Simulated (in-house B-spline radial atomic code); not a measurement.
Inner levels of americium as electrons are removed. A shift is the extra binding of the orbital against the neutral atom ([Rn] 5f7 7s2). The density at the nucleus is averaged over the nuclear charge. Computed with a B-spline radial code for spherical atoms: Dirac-Hartree-Fock, average of the configuration, finite nuclei.

```json
{"ion": "Am46+", "configuration": "[Kr] 4d10 4f3", "shift of 2p1/2 (eV)": "2063.92", "shift of 3d3/2 (eV)": "2030.81", "shift of 3d5/2 (eV)": "2027.81", "radius of 2p1/2 (bohr)": "0.043392", "radius of 3d3/2 (bohr)": "0.12834", "radius of 3d5/2 (bohr)": "0.13371", "Σ<r²> (bohr²)": "2.6225"}
{"ion": "Am47+", "configuration": "[Kr] 4d10 4f2", "shift of 2p1/2 (eV)": "2157.78", "shift of 3d3/2 (eV)": "2124.09", "shift of 3d5/2 (eV)": "2120.88", "radius of 2p1/2 (bohr)": "0.043393", "radius of 3d3/2 (bohr)": "0.12823", "radius of 3d5/2 (bohr)": "0.13358", "Σ<r²> (bohr²)": "2.5038"}
{"ion": "Am48+", "configuration": "[Kr] 4d10 4f1", "shift of 2p1/2 (eV)": "?", "shift of 3d3/2 (eV)": "?", "shift of 3d5/2 (eV)": "?", "radius of 2p1/2 (bohr)": "?", "radius of 3d3/2 (bohr)": "?", "radius of 3d5/2 (bohr)": "?", "Σ<r²> (bohr²)": "?"}
{"ion": "Am49+", "configuration": "[Kr] 4d10", "shift of 2p1/2 (eV)": "2349.87", "shift of 3d3/2 (eV)": "2314.64", "shift of 3d5/2 (eV)": "2310.96", "radius of 2p1/2 (bohr)": "0.043397", "radius of 3d3/2 (bohr)": "0.128", "radius of 3d5/2 (bohr)": "0.13331", "Σ<r²> (bohr²)": "2.2773"}
{"ion": "Am50+", "configuration": "[Kr] 4d9", "shift of 2p1/2 (eV)": "2452.69", "shift of 3d3/2 (eV)": "2407.99", "shift of 3d5/2 (eV)": "2403.75", "radius of 2p1/2 (bohr)": "0.043392", "radius of 3d3/2 (bohr)": "0.12801", "radius of 3d5/2 (bohr)": "0.13332", "Σ<r²> (bohr²)": "2.154"}
{"ion": "Am51+", "configuration": "[Kr] 4d8", "shift of 2p1/2 (eV)": "?", "shift of 3d3/2 (eV)": "?", "shift of 3d5/2 (eV)": "?", "radius of 2p1/2 (bohr)": "?", "radius of 3d3/2 (bohr)": "?", "radius of 3d5/2 (bohr)": "?", "Σ<r²> (bohr²)": "?"}
{"ion": "Am52+", "configuration": "[Kr] 4d7", "shift of 2p1/2 (eV)": "2661.86", "shift of 3d3/2 (eV)": "2597.49", "shift of 3d5/2 (eV)": "2592.08", "radius of 2p1/2 (bohr)": "0.043381", "radius of 3d3/2 (bohr)": "0.12772", "radius of 3d5/2 (bohr)": "0.13301", "Σ<r²> (bohr²)": "1.9148"}
{"ion": "Am53+", "configuration": "[Kr] 4d6", "shift of 2p1/2 (eV)": "2768.2", "shift of 3d3/2 (eV)": "2693.62", "shift of 3d5/2 (eV)": "2687.6", "radius of 2p1/2 (bohr)": "0.043376", "radius of 3d3/2 (bohr)": "0.12757", "radius of 3d5/2 (bohr)": "0.13284", "Σ<r²> (bohr²)": "1.7988"}
```

**Question.** Fill in the row of Am48+.

**Answer.** shift of 2p1/2 (eV): 2253.1; shift of 3d3/2 (eV): 2218.7; shift of 3d5/2 (eV): 2215.26; radius of 2p1/2 (bohr): 0.043395; radius of 3d3/2 (bohr): 0.12812; radius of 3d5/2 (bohr): 0.13345; Σ<r²> (bohr²): 2.3888.

**Question.** Fill in the row of Am51+.

**Answer.** shift of 2p1/2 (eV): 2556.69; shift of 3d3/2 (eV): 2502.28; shift of 3d5/2 (eV): 2497.46; radius of 2p1/2 (bohr): 0.043387; radius of 3d3/2 (bohr): 0.12787; radius of 3d5/2 (bohr): 0.13317; Σ<r²> (bohr²): 2.0331.

Run times: 9 timed runs behind this needed 0.43 to 2.2 s of wall time each (median 0.72 s), on one thread (processor not recorded).
